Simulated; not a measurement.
Q: All-electron atom: the radium ion Ra47+ in [Kr] 4d5 (the NIST ground configuration). Calculated with a radial shooting solver on a logarithmic mesh with Libxc functionals: non-relativistic Kohn-Sham, PBE, spin-unpolarised, spherical densities, point nucleus; relativity is left out, which matters for an element this heavy. Some entries of the table are withheld. Estimate them.

| orbital | occ. | eigenvalue (hartree) | <r^2> (bohr^2) | r(max) (bohr) |
|---|---|---|---|---|
| 1s | 2 | -3448.360 | 0.0003947 | 0.01141 |
| 2s | 2 | -660.8646 | 0.006077 | 0.06182 |
| 2p | 6 | -641.2008 | 0.004468 | 0.04787 |
| 3s | 2 | -223.2916 | 0.03592 | 0.1666 |
| 3p | 6 | -214.0659 | 0.03277 | 0.1562 |
| 3d | 10 | -197.0701 | 0.02481 | 0.1219 |
| 4s | 2 | -104.4522 | 0.1381 | 0.3464 |
| 4p | 6 | -100.2529 | 0.1356 | (1) |
| 4d | 5 | -92.75267 | 0.1270 | 0.3237 |
| 5s | 0 | -60.38958 | 0.3936 | 0.6131 |
| 5p | 0 | -58.32750 | 0.3969 | (2) |

A: 
(1) 4p r(max) (bohr): 0.3411
(2) 5p r(max) (bohr): 0.6149

Timing: the run behind this took 0.07 s on one thread (processor not recorded).
